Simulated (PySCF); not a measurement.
La(CN)3: from a saddle point downhill

PySCF 2.14.0, RKS BP86, La lcecp-1-SVP with ECP46, C def2-SVP, N def2-SVP; non-relativistic Hamiltonian with scalar-relativistic core potentials where named; density fitting; no spin-orbit coupling. Relaxed within the symmetry of its start, the geometry (D3h) is

```xyz
7

La    0.0000    0.0000    0.0000
C     2.4828    0.0000    0.0000
N     3.6647    0.0000    0.0000
C    -1.2414    2.1501    0.0000
N    -1.8324    3.1738    0.0000
C    -1.2414   -2.1501    0.0000
N    -1.8324   -3.1738    0.0000
```

and its lowest harmonic modes are -41, 44, 44, 78, 104, 104 cm⁻¹ (negative: unstable). It was moved along the lowest mode and relaxed again, within the group C3v that the move left.

(1) Where does it end, and how much lower?

(2) How do the contacts change?

(3) Is the end a minimum?

State: singlet in the valence, with the 4f electrons in the core potential.

## Answers

(1) In C3v, 0.021 eV lower, after 12 steps:
```xyz
7

La    0.0000    0.0000   -0.3825
C     2.4089    0.0000    0.1802
N     3.5788    0.0000    0.3486
C    -1.2045    2.0862    0.1802
N    -1.7894    3.0993    0.3486
C    -1.2045   -2.0862    0.1802
N    -1.7894   -3.0993    0.3486
```

(2) 
| contact | saddle (Å) | end (Å) |
| --- | --- | --- |
| La1–C2 (CN) | 2.483 | 2.474 |
| La1–C4 (CN) | 2.483 | 2.474 |
| La1–C6 (CN) | 2.483 | 2.474 |


(3) Yes; lowest modes 35, 43, 43, 114, 114, 128 cm⁻¹.

Timing: 4 timed runs behind this (inputs of 7 atoms) took 17 to 43 s of wall time each, on 2 threads of AMD EPYC 9R45 (Zen 5). The hosts were shared with other jobs, which can slow a run.
